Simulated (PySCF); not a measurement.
Geometries of 2 isomers of C2H6B2F2, from PBE0-D3(BJ)/def2-SVP geometry optimisation, gas phase (PySCF). One conformer each, no zero-point energy, no frequencies.

Question: Which is lower in electronic energy at this level?
A.
```xyz
12
angstrom
B     -1.492    0.404    0.723
C     -0.691    0.279   -0.608
C      0.564   -0.589   -0.594
B      1.636   -0.117    0.436
F      2.753   -0.788    0.652
F      1.475    0.987    1.149
H     -1.253   -0.306    1.677
H     -2.413    1.186    0.802
H     -0.476    1.297   -0.983
H     -1.439   -0.097   -1.338
H      0.323   -1.638   -0.346
H      1.053   -0.646   -1.584
```
B.
```xyz
12
angstrom
C      1.597   -0.180    0.624
B      0.614   -0.110   -0.585
C     -0.736    0.687   -0.520
B     -1.787   -0.304    0.061
F     -1.932   -0.478    1.365
F     -2.556   -1.051   -0.710
H      2.350    0.611    0.425
H      2.166   -1.120    0.682
H      1.145    0.050    1.600
H      0.895   -0.681   -1.619
H     -0.656    1.526    0.190
H     -1.067    1.018   -1.515
```

Answer: B. That is `CBCB(F)F`, 18.5 kcal/mol below the other.

```
  SMILES                 atoms numbered as above      E (Eh)  relative (kcal/mol)  relative (kJ/mol)  dipole (D)
CBCB(F)F   [CH3:1][BH:2][CH2:3][B:4]([F:5])[F:6]  -328.74500                  0.0                0.0        1.73
BCCB(F)F  [BH2:1][CH2:2][CH2:3][B:4]([F:5])[F:6]  -328.71554                 18.5               77.3        1.89
```

Cost: of two timed runs behind this (PBE0-D3(BJ)/def2-SVP geometry optimisation; inputs of 12 atoms), the shorter needed 39 s of wall time and the longer 45 s, on one thread of Arm Neoverse V1 or Arm Neoverse V2. The hosts were shared with other jobs.
